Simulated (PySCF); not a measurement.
H₄O₄P (SMILES O=P(O)(O)[OH2+]), charge +1, singlet, geometry from GFN2-xTB.

Input for PySCF:
```python
from pyscf import gto, scf, dft

mol = gto.Mole()
mol.atom = '''
    O     0.35340302    1.40601937   -0.68702545
    P    -0.14892471    0.22206164   -0.05069727
    O    -0.43612894    0.14285940    1.46560672
    O    -1.14891758   -0.74359101   -0.70983484
    O     1.29229882   -0.97642049   -0.05329354
    H    -0.39084752    0.98346028    1.92529065
    H    -1.32370569   -0.58065029   -1.63908503
    H     2.17992160   -0.58838213   -0.15370842
    H     1.28325968   -1.77629082    0.50433873
'''
mol.basis = 'sto-3g'
mol.charge = 1
mol.verbose = 4
mol.build()

mf = dft.RKS(mol)
mf.xc = 'revpbe'
mf = mf.density_fit(auxbasis='def2-universal-jkfit')
mf.kernel()
```

Question: What does this run give for the nuclear repulsion energy, Mulliken (on the basis functions themselves) charges in atom order, HOMO-LUMO gap, HOMO energy, total energy?

Answer: 
nuclear repulsion energy: 288.5791 Eh
Mulliken (on the basis functions themselves) charges in atom order: O1 -0.38, P2 1.21, O3 -0.38, O4 -0.37, O5 -0.30, H6 0.29, H7 0.29, H8 0.32, H9 0.32
HOMO-LUMO gap: 5.42 eV
HOMO energy: -8.93 eV
total energy: -636.1144 Eh
